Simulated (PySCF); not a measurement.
AlAsH4O2, SMILES [OH][Al]([OH])[AsH2]. Heavy atoms are numbered as in [Al:1]([AsH2:2])([OH:5])[OH:7]. Hydrogens are named by the atom that carries them.

Geometry optimised at PBE0-D3(BJ)/def2-SVP. The structure was generated by enumeration; whether it is a known compound was not checked. One conformer was computed; it need not be the lowest.

All values below come from PBE/def2-TZVP (PySCF).

ESP charges are fitted to the potential on shells at 1.4 to 2.0 van der Waals radii. Atomic charges (e), one atom of each kind:

| atom | Löwdin | meta-Löwdin | Mulliken | IAO | ESP fit |
|---|---|---|---|---|---|
| Al1 | -0.34 | 0.97 | 0.51 | ___ | 0.81 |
| As2 (AsH2) | 0.18 | -0.20 | -0.26 | ___ | -0.17 |
| H on As2 | 0.02 | 0.03 | 0.07 | 0.00 | 0.03 |
| O5 (OH) | -0.11 | -0.76 | -0.50 | ___ | -0.75 |
| H on O5 | 0.17 | 0.34 | 0.30 | 0.36 | 0.40 |

Q: Some entries are withheld; supply them. (An estimate is asked for; the answer gives what the named calculation found.)

A: 
- Al1, IAO: 1.04
- As2 (AsH2), IAO: -0.17
- O5 (OH), IAO: -0.80
